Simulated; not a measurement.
Fr II, 86 electrons, occupied as [Hg] 6p5.75 5f0.25 (fractional occupations, a model configuration).

All-electron calculation, scalar-relativistic Kohn-Sham, SOGGA, spin-unpolarised, spherical densities, finite nucleus; Fermi nuclear charge, rms radius 5.6951 fm. Program: a radial shooting solver on a logarithmic mesh with Libxc functionals.

Energy parts (eV):
part                       energy
total                  -659638.14
kinetic                 758703.57
electron-nucleus      -1655907.98
Hartree                 249015.03
exchange-correlation    -11448.76

Orbitals (lengths in bohr, moments of r in powers of bohr):
\begin{tabular}{lrrr}
orbital & occ. & eigenvalue (eV) & <1/r> \\ \hline
1s & 2 & -101282.2 & 111.3 \\
2s & 2 & -18536.70 & 26.20 \\
2p & 6 & -15680.62 & 22.50 \\
3s & 2 & -4577.846 & 9.694 \\
3p & 6 & -3772.465 & 8.637 \\
3d & 10 & -3010.753 & 8.064 \\
4s & 2 & -1112.532 & 4.207 \\
4p & 6 & -848.7647 & 3.747 \\
4d & 10 & -562.3389 & 3.380 \\
4f & 14 & -251.3393 & 3.019 \\
5s & 2 & -228.6149 & 1.841 \\
5p & 6 & -150.6162 & 1.589 \\
5d & 10 & -64.7033 & 1.272 \\
5f & 0.25 & -1.7196 & 0.1131 \\
6s & 2 & -35.4044 & 0.7406 \\
6p & 5.75 & -18.9297 & 0.5771 \\
6d & 0 & -4.9602 & 0.3180 \\
7s & 0 & -6.6644 & 0.2731 \\
\end{tabular}

The highest occupied level is 5f at -1.720 eV. The configuration is held as typed, so some empty levels lie below it. The density falls to 0.001 e/bohr^3 at r = 4.15 bohr. The electron density at the nucleus is 4.452e+06 e/bohr^3 (large components only).

Time and hardware: the calculation behind this took 0.23 s (wall time) on one thread of Intel Xeon Platinum 8375C. The host was shared with other jobs.
